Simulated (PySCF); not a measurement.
H3AlO2 (SMILES [OH][AlH][OH]), singlet, geometry from GFN2-xTB (such geometries of metal compounds can be far from the true shape).

PySCF was given this input:
```python
from pyscf import gto, scf, ci

mol = gto.M(
    atom='''
Al   -0.301916   -0.139718   -0.184085
H    -1.487962   -0.688586   -0.907243
O     0.062469    1.431574   -0.493919
H     0.243804    2.337601   -0.695168
O     0.471994   -1.184239    0.819793
H     0.893354   -1.811357    1.388518
''',
    basis='cc-pvdz',
    charge=0,
    spin=0,
    verbose=4,
    max_memory=1800,
)

mf = scf.RHF(mol)
mf.kernel()

myci = ci.CISD(mf, frozen=7)
myci.kernel()
print('E(CISD) = %.10f' % myci.e_tot)
```

Q: What does this run give for the number of basis functions, total energy, SCF-reference dipole moment, SCF-reference HOMO-LUMO gap, SCF-reference HOMO energy, nuclear repulsion energy?

A: 
| Item | Value |
|---|---|
| number of basis functions | 61 |
| total energy | -393.894950 Ha |
| SCF-reference dipole moment | 1.27 D |
| SCF-reference HOMO-LUMO gap | 15.11 eV |
| SCF-reference HOMO energy | -12.01 eV |
| nuclear repulsion energy | 103.1532 Eh |
